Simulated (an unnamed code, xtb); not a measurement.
One start relaxed at several levels (xtb for GFN2-xTB, else the unnamed code in def2-TZVP; the unnamed code runs unrestricted): B5, start arrangement: trapezoid.

```xyz
5

B      0.6325    -1.3131     0.9641
B     -0.7745    -0.4587     0.7829
B      0.5453    -0.0989    -0.1504
B     -0.8616     0.7555    -0.3316
B      0.4582     1.1152    -1.2649
```
Charge 0, spin multiplicity 2.

Bonds are judged by distance (1.2 times the sum of covalent radii, 1.32 for bridging hydrogen, 1.5 where pieces are held stiffly; atoms across a flat four-ring of two O, N, S or halogen bridges, and doubly bridged s-block atoms, are not joined).

The multiplicity alone is fixed; the levels may sit in different spatial states.

```csv
level,first stationary point,lowering from it (kcal/mol),final structure,point group,B–B bonds (Å),lowest mode (cm⁻¹),"rough cost (core-s, shared machine)"
GFN2-xTB,minimum,0.0,"planar, 5 bonds (5 B with 2 neighbours)",C2v,1.496 to 1.559,32,-
PBE0-D3(BJ),minimum,0.0,?,C2v,?,?,90
```

### Question
Estimate the withheld PBE0-D3(BJ) entries.

### Answer

- PBE0-D3(BJ), final structure: network as at the start; planar, 7 bonds (2 B with 2 neighbours, 2 B with 3 neighbours, 1 B with 4 neighbours)
- PBE0-D3(BJ), B–B bonds (Å): 1.554 to 1.818
- PBE0-D3(BJ), lowest mode (cm⁻¹): 254

The multiplicity was held at 2; other spin states were not compared, and one may lie lower.
GFN2-xTB: This xTB method has no spin polarisation; the multiplicity only sets the occupations.
PBE0-D3(BJ): <S²> is 0.96 against 0.75 for a pure state.
